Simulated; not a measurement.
Reactions of C2H5BO2, SMILES `CC1OB1O`.

Program: an electronic-structure code. Geometries: PBE0-D4/def2-TZVP. ΔE: electronic, gas phase. CCSD(T)/CBS is the MP2 limit (def2-TZVPP, def2-QZVPP) plus CCSD(T) − MP2 in def2-TZVPP, frozen cores. DFT in def2-TZVPP. One conformer a species, not always the lowest.

```csv
reaction,PBE0-D4 (eV),PBE-D4 (eV)
`CC1OB1O` + `C1CCSC1` → `CC1CCCS1` + `OB1CO1`,0.07,0.08
`CC1OB1O` + `[NH2][AlH][SiH3]` → `CC1OB1N` + `[OH][AlH][SiH3]`,-0.30,-0.29
`CC1OB1O` + `C[SiH](O)S` → `CO[SiH](C)S` + `OB1CO1`,0.72,0.71
`CC1OB1O` + `BS[SiH3]` → `CC1BO1` + `OBS[SiH3]`,-0.09,-0.13
```

Question: Give the CCSD(T)/CBS values in the same order. (Estimate.)

Answer: Computed: 0.04, -0.30, 0.73, -0.10 eV.

Largest T1 diagnostic: 0.015, for `CC1BO1`.

Wall times of runs on species here: PBE0-D4/def2-TZVP vibrational analysis (10 runs), 60 s to 3.5 min each. They ran on 2 to 4 threads of various AMD EPYC and Arm Neoverse processors, plus one NVIDIA H100 GPU for one of the runs. Shared hosts and GPUs; development build.
